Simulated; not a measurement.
Species: V. Configuration: [Ar] 3d1.5 4s2 4p1.5 (fractional occupations, a model configuration). All-electron calculation, scalar-relativistic Kohn-Sham, SCAN, spin-polarised, spherical densities, finite nucleus; open shells are filled with parallel spins first; meta-GGA in the generalised Kohn-Sham scheme; Fermi nuclear charge, rms radius 3.6002 fm. Program: a radial shooting solver on a logarithmic mesh with Libxc functionals.

Normalised radial functions P(r) = r R(r), r in bohr:

| r | 3p down |
|---|---|
| 0.005681 | 0.0045 |
| 0.007456 | 0.0075 |
| 0.009787 | 0.0124 |
| 0.01295 | 0.0207 |
| 0.017 | 0.0338 |
| 0.02231 | 0.0545 |
| 0.02929 | 0.0863 |
| 0.03875 | 0.1349 |
| 0.05086 | 0.2018 |
| 0.06676 | 0.2892 |
| 0.08763 | 0.3922 |
| 0.1159 | 0.4953 |
| 0.1522 | 0.5562 |
| 0.1998 | 0.5262 |
| 0.2622 | 0.3521 |
| 0.3469 | 0.0043 |
| 0.4554 | -0.4443 |
| 0.5977 | -0.8629 |
| 0.7845 | -1.0794 |
| 1.038 | -0.9994 |
| 1.363 | -0.7035 |
| 1.788 | -0.3712 |
| 2.347 | -0.1421 |
| 3.106 | -0.0375 |
| 4.077 | -0.0062 |
| 5.351 | -0.0006 |
| 7.024 | 0.0000 |
| 9.294 | 0.0000 |
| 12.2 | 0.0000 |

3p down: eigenvalue -53.993 eV, 1 radial node at r = 0.348 bohr, <r> = 0.992 bohr, 90 % of the charge inside 1.52 bohr.

Empty levels of this run are not shown, since the potential may be unsettled where no density lies.

Run time: the run behind this took 1.5 s on one thread of Intel Xeon Platinum 8259CL. The host was shared with other jobs.
